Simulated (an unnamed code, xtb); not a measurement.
## C4H6FNSi: 7 structures ranked

7 gas-phase structures of C4H6FNSi, from a drawn sample of its isomers (lower ones may exist). Each was relaxed with GFN2-xTB:

A. `Fc1cccn1[SiH3]`, a singlet
B. `Fc1cc[nH]c1[SiH3]`, a singlet
C. `Fc1c[nH]cc1[SiH3]`, a singlet
D. `Fc1c[nH]c([SiH3])c1`, a singlet
E. `Fc1cc([SiH3])c[nH]1`, a singlet
F. `Fc1ccn([SiH3])c1`, a singlet
G. `Fc1[nH]ccc1[SiH3]`, a singlet

Q: Estimate their order in r2SCAN-D4/def2-SVP energy at these geometries, lowest first.

A: Calculated order at r2SCAN-D4/def2-SVP: A (0.0), F (2.3), G (5.8), B (6.2), C (6.3), E (7.6), D (8.2) kcal/mol. Less than 1 kcal/mol parts G and B; B and C; E and D, so the order within those pairs means little.

Energies above the lowest of each column, in kcal/mol; the last columns are at PBE-D3(BJ)/def2-SVP geometries and were run for some of them only (a dash: not run or not comparable):

```
structure  GFN2-xTB  HF/STO-3G  r2SCAN-D4/def2-SVP  PBE-D3(BJ)/def2-SVP  CCSD(T)/def2-SVP + ΔMP2/def2-TZVPP
        A       0.0        0.0                 0.0                  0.0                                 0.0
        F       2.3        2.5                 2.3                  2.0                                 1.5
        G      22.0       14.3                 5.8                  5.4                                 9.6
        B      21.3       15.5                 6.2                  5.5                                10.0
        C      22.8       15.9                 6.3                  5.7                                 9.8
        E      23.2       15.3                 7.6                    –                                   –
        D      22.6       16.6                 8.2                    –                                   –
```

Every level run on A puts it lowest or level with the lowest. CCSD(T)/def2-SVP + ΔMP2/def2-TZVPP orders those it was run on as A (0.0), F (1.5), G (9.6), C (9.8), B (10.0) kcal/mol. Less than 1 kcal/mol parts G and C; C and B, so the order within those pairs means little. Some further structures that were screened fall inside this span and aren't listed. G keeps a small imaginary mode. Frequencies (GFN2-xTB) were run for A, B, C, F, G alone. ΔMP2 is the change of the MP2 energy from the smaller to the larger basis.

Over these structures GFN2-xTB departs from r2SCAN-D4/def2-SVP by 6.4 kcal/mol on average once a common shift is removed. The r2SCAN-D4/def2-SVP energy: about 3 s on a shared host (unnamed code).

Hardware used for the timed runs behind this: 2 threads of Arm Neoverse V1. The machines were shared, and the unnamed code was a development build.
